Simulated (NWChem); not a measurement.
System: CH3NO3Si; SMILES O1[Si](O)(O)N=C1

Here is an NWChem input.

```
start job
memory heap 200 mb stack 900 mb global 1100 mb
geometry units angstroms
  O     -1.063217    -0.479046     1.426134
  Si    -0.314679     0.131585     0.145542
  O     -0.771848     1.668787     0.114784
  N     -0.001963    -0.813982    -1.332914
  C      1.227847    -0.775153    -0.996555
  O      1.424998    -0.104474     0.144893
  H     -0.943375    -1.395486     1.665083
  H     -0.447993     2.256222    -0.564452
  H      2.064837    -1.206773    -1.517331
end
basis spherical
  * library def2-svp
end
dft
  xc xpbe96 cpbe96
  disp vdw 4
  iterations 150
end
driver
  maxiter 120
end
task dft optimize
task dft freq
```

Parts of the log:

```
             Northwest Computational Chemistry Package (NWChem) 7.3.0
             --------------------------------------------------------

 CS  symmetry detected

                             Geometry "geometry" -> ""
                             -------------------------

 Output coordinates in angstroms (scale by  1.889725989 to convert to a.u.)

  No.       Tag          Charge          X              Y              Z
 ---- ---------------- ---------- -------------- -------------- --------------
    1 O                    8.0000     0.01636318     1.34545566    -1.26666097
    2 Si                  14.0000    -0.09246917     0.36732348     0.00000000
    3 O                    8.0000     0.01636318     1.34545566     1.26666097
    4 N                    7.0000    -1.09565530    -1.10622238     0.00000000
    5 C                    6.0000     0.00364923    -1.75322057     0.00000000
    6 O                    8.0000     1.07184821    -0.94666458     0.00000000
    7 H                    1.0000    -0.01563415     0.99372116    -2.15355504
    8 H                    1.0000    -0.01563415     0.99372116     2.15355504
    9 H                    1.0000     0.13693191    -2.82106487     0.00000000

 Effective nuclear repulsion energy (a.u.)     316.3356555343

      Symmetry information
      --------------------

 Group name             Cs
 Group number              2
 Group order               2
 No. of unique centers     7

                                Z-matrix (autoz)
                                --------

 Units are Angstrom for bonds and degrees for angles

[...]

      ----------------------
      Optimization converged
      ----------------------

  Step       Energy      Delta E   Gmax     Grms     Xrms     Xmax
  ---- ---------------- -------- -------- -------- -------- --------
@   15    -609.11733554  7.1D-08  0.00002  0.00001  0.00040  0.00095
                                     ok       ok       ok       ok

                                Z-matrix (autoz)
                                --------

 Units are Angstrom for bonds and degrees for angles

[...]

 Rotational Constants
 --------------------
 A=   0.164869 cm-1  (  0.237204 K)
 B=   0.094165 cm-1  (  0.135479 K)
 C=   0.082840 cm-1  (  0.119185 K)

 Temperature                      =   298.15K
 frequency scaling parameter      =   1.0000

 Zero-Point correction to Energy  =   32.607 kcal/mol  (  0.051963 au)
 Thermal correction to Energy     =   36.472 kcal/mol  (  0.058122 au)
 Thermal correction to Enthalpy   =   37.064 kcal/mol  (  0.059065 au)

 Total Entropy                    =   77.461 cal/mol-K
   - Translational                =   39.845 cal/mol-K (mol. weight = 104.9882)
   - Rotational                   =   26.619 cal/mol-K (symmetry #  =        1)
   - Vibrational                  =   10.997 cal/mol-K

 Cv (constant volume heat capacity) =   21.774 cal/mol-K
   - Translational                  =    2.979 cal/mol-K
   - Rotational                     =    2.979 cal/mol-K
   - Vibrational                    =   15.815 cal/mol-K

[normal modes left out]

 ----------------------------------------------------------------------------
 Normal Eigenvalue ||           Projected Infra Red Intensities
  Mode   [cm**-1]  || [atomic units] [(debye/angs)**2] [(KM/mol)] [arbitrary]
 ------ ---------- || -------------- ----------------- ---------- -----------
    1      -70.510 ||    0.002493           0.058         2.431       0.387
    2       -0.000 ||    0.000058           0.001         0.057       0.009
    3       -0.000 ||    0.000041           0.001         0.040       0.006
    4       -0.000 ||    0.000032           0.001         0.031       0.005
    5       -0.000 ||    0.000117           0.003         0.114       0.018
    6        0.000 ||    0.000065           0.001         0.063       0.010
    7        0.000 ||    0.000081           0.002         0.079       0.013
    8      189.354 ||    0.006027           0.139         5.875       0.936
    9      261.823 ||    0.000241           0.006         0.235       0.037
   10      277.809 ||    0.088117           2.033        85.901      13.685
   11      302.434 ||    0.029568           0.682        28.824       4.592
   12      316.192 ||    0.110681           2.553       107.897      17.189
   13      465.940 ||    0.090287           2.083        88.016      14.022
   14      517.781 ||    0.014871           0.343        14.497       2.309
   15      587.241 ||    0.006549           0.151         6.384       1.017
   16      761.256 ||    0.157449           3.632       153.489      24.452
   17      826.846 ||    0.180812           4.171       176.264      28.081
   18      883.317 ||    0.052110           1.202        50.799       8.093
   19      951.804 ||    0.295835           6.825       288.395      45.944
   20      955.572 ||    0.000030           0.001         0.029       0.005
   21      998.948 ||    0.132126           3.048       128.803      20.520
   22     1104.339 ||    0.144895           3.343       141.251      22.503
   23     1247.815 ||    0.004531           0.105         4.417       0.704
   24     1547.551 ||    0.155563           3.589       151.651      24.160
   25     3054.023 ||    0.024309           0.561        23.698       3.775
   26     3784.685 ||    0.240261           5.543       234.219      37.314
   27     3785.192 ||    0.001382           0.032         1.347       0.215
 ----------------------------------------------------------------------------

 ===============================================================================
      Negative Nuclear Hessian Mode    1  Eigenvalue =    -70.51 cm**(-1)
 -------------------------------------------------------------------------------
   Raw step length:  0.432 angstroms ;  The Raw step for this mode is:
    1 O                    8.0000    -0.01353189    -0.00481273    -0.00301752
    2 Si                  14.0000     0.00000001    -0.00000000     0.00175827
    3 O                    8.0000     0.01353189     0.00481273    -0.00301752
    4 N                    7.0000    -0.00000000     0.00000000    -0.05411417
    5 C                    6.0000    -0.00000000    -0.00000000    -0.00883886
    6 O                    8.0000    -0.00000000     0.00000000     0.05569093
    7 H                    1.0000    -0.29836084     0.02207038     0.01928055
    8 H                    1.0000     0.29836081    -0.02207038     0.01928055
    9 H                    1.0000    -0.00000000    -0.00000000    -0.01832123

  Geometry after  100.0% step for mode  1; Step length =  0.432 angstroms
   Maximum component (any atom: x,y, or z) displacement:  0.564
    1 O                    8.0000     0.02025156     1.36614224    -1.30097296
    2 Si                  14.0000    -0.04312837     0.36051221     0.00175827
    3 O                    8.0000     0.04731533     1.37576770     1.29493792
    4 N                    7.0000    -1.12589464    -1.06765065    -0.05411417
    5 C                    6.0000    -0.00444259    -1.72214003    -0.00883886
    6 O                    8.0000     1.14786190    -0.96849864     0.05569093
    7 H                    1.0000    -0.37319904     0.97129517    -2.14819223
    8 H                    1.0000     0.22352262     0.92715442     2.18675334
    9 H                    1.0000     0.13347613    -2.82407770    -0.01832123

  Geometry after -100.0% step for mode  1; Step length =  0.432 angstroms
   Maximum component (any atom: x,y, or z) displacement:  0.564
    1 O                    8.0000     0.04731534     1.37576770    -1.29493792
    2 Si                  14.0000    -0.04312838     0.36051221    -0.00175827
    3 O                    8.0000     0.02025156     1.36614224     1.30097296
    4 N                    7.0000    -1.12589464    -1.06765065     0.05411417
    5 C                    6.0000    -0.00444259    -1.72214003     0.00883886
    6 O                    8.0000     1.14786191    -0.96849864    -0.05569093
    7 H                    1.0000     0.22352264     0.92715442    -2.18675334
    8 H                    1.0000    -0.37319901     0.97129517     2.14819224
    9 H                    1.0000     0.13347614    -2.82407770     0.01832123

  Geometry after   50.0% step for mode  1; Step length =  0.216 angstroms
   Maximum component (any atom: x,y, or z) displacement:  0.282
    1 O                    8.0000     0.02701750     1.36854860    -1.29946420
    2 Si                  14.0000    -0.04312837     0.36051221     0.00087914
    3 O                    8.0000     0.04054939     1.37336134     1.29644668
    4 N                    7.0000    -1.12589464    -1.06765065    -0.02705708
    5 C                    6.0000    -0.00444259    -1.72214003    -0.00441943
    6 O                    8.0000     1.14786190    -0.96849864     0.02784546
    7 H                    1.0000    -0.22401862     0.96025998    -2.15783251
    8 H                    1.0000     0.07434221     0.93818961     2.17711306
    9 H                    1.0000     0.13347613    -2.82407770    -0.00916061

  Geometry after  -50.0% step for mode  1; Step length =  0.216 angstroms
   Maximum component (any atom: x,y, or z) displacement:  0.282
    1 O                    8.0000     0.04054939     1.37336134    -1.29644668
    2 Si                  14.0000    -0.04312838     0.36051221    -0.00087914
    3 O                    8.0000     0.02701750     1.36854860     1.29946420
    4 N                    7.0000    -1.12589464    -1.06765065     0.02705708
    5 C                    6.0000    -0.00444259    -1.72214003     0.00441943
    6 O                    8.0000     1.14786191    -0.96849864    -0.02784546
    7 H                    1.0000     0.07434222     0.93818961    -2.17711306
    8 H                    1.0000    -0.22401860     0.96025998     2.15783251
    9 H                    1.0000     0.13347614    -2.82407770     0.00916061

  Geometry after   35.5% step for mode  1; Step length =  0.153 angstroms
   Maximum component (any atom: x,y, or z) displacement:  0.200
    1 O                    8.0000     0.02898337     1.36924778    -1.29902582
    2 Si                  14.0000    -0.04312837     0.36051221     0.00062370
    3 O                    8.0000     0.03858352     1.37266216     1.29688506
    4 N                    7.0000    -1.12589464    -1.06765065    -0.01919554
    5 C                    6.0000    -0.00444259    -1.72214003    -0.00313535
    6 O                    8.0000     1.14786191    -0.96849864     0.01975485
    7 H                    1.0000    -0.18067365     0.95705367    -2.16063353
    8 H                    1.0000     0.03099724     0.94139593     2.17431204
    9 H                    1.0000     0.13347613    -2.82407770    -0.00649896

  Geometry after  -35.5% step for mode  1; Step length =  0.153 angstroms
   Maximum component (any atom: x,y, or z) displacement:  0.200
    1 O                    8.0000     0.03858352     1.37266216    -1.29688506
    2 Si                  14.0000    -0.04312837     0.36051221    -0.00062370
    3 O                    8.0000     0.02898338     1.36924778     1.29902582
    4 N                    7.0000    -1.12589464    -1.06765065     0.01919554
    5 C                    6.0000    -0.00444259    -1.72214003     0.00313535
    6 O                    8.0000     1.14786191    -0.96849864    -0.01975485
    7 H                    1.0000     0.03099725     0.94139592    -2.17431204
    8 H                    1.0000    -0.18067364     0.95705366     2.16063353
    9 H                    1.0000     0.13347614    -2.82407770     0.00649896

  Geometry after   17.7% step for mode  1; Step length =  0.077 angstroms
   Maximum component (any atom: x,y, or z) displacement:  0.100
    1 O                    8.0000     0.03138341     1.37010138    -1.29849063
    2 Si                  14.0000    -0.04312837     0.36051221     0.00031185
    3 O                    8.0000     0.03618348     1.37180856     1.29742025
    4 N                    7.0000    -1.12589464    -1.06765065    -0.00959777
    5 C                    6.0000    -0.00444259    -1.72214003    -0.00156767
    6 O                    8.0000     1.14786191    -0.96849864     0.00987743
    7 H                    1.0000    -0.12775592     0.95313923    -2.16405316
    8 H                    1.0000    -0.02192048     0.94531036     2.17089241
    9 H                    1.0000     0.13347613    -2.82407770    -0.00324948

  Geometry after  -17.7% step for mode  1; Step length =  0.077 angstroms
   Maximum component (any atom: x,y, or z) displacement:  0.100
    1 O                    8.0000     0.03618348     1.37180856    -1.29742025
    2 Si                  14.0000    -0.04312837     0.36051221    -0.00031185
    3 O                    8.0000     0.03138341     1.37010138     1.29849063
    4 N                    7.0000    -1.12589464    -1.06765065     0.00959777
    5 C                    6.0000    -0.00444259    -1.72214003     0.00156767
    6 O                    8.0000     1.14786191    -0.96849864    -0.00987743
    7 H                    1.0000    -0.02192047     0.94531036    -2.17089242
    8 H                    1.0000    -0.12775592     0.95313923     2.16405316
    9 H                    1.0000     0.13347613    -2.82407770     0.00324948
```

Level: PBE-D3(BJ)/def2-SVP. The optimisation ended at a saddle point (imaginary frequency).
